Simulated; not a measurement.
Task: Coulomb parameter of the 4f shell of the promethium ion Pm3+ in the model configuration [Xe] 4f2.5 6s1.5, as a second difference U = [E(n + 0.25) + E(n - 0.25) - 2 E(n)] / (0.25)^2 with all orbitals relaxed. "Bare": the charge of the atom changes with n. "Screened": the 6s shell takes up the change at fixed total charge, which measures U(4f,4f) + U(6s,6s) - 2 U(4f,6s). All-electron calculation, Dirac Kohn-Sham, LDA (Slater exchange, Perdew-Wang correlation), spin-unpolarised, spherical densities, point nucleus; open shells are shared between the two j in proportion to 2j + 1. Program: a radial shooting solver on a logarithmic mesh with Libxc functionals. Estimate both.

Result: U(bare) = 20.155 eV, U(screened by 6s) = 8.994 eV.

Cost: 5 timed runs behind this needed 0.17 s of wall time each, on one thread (processor not recorded).
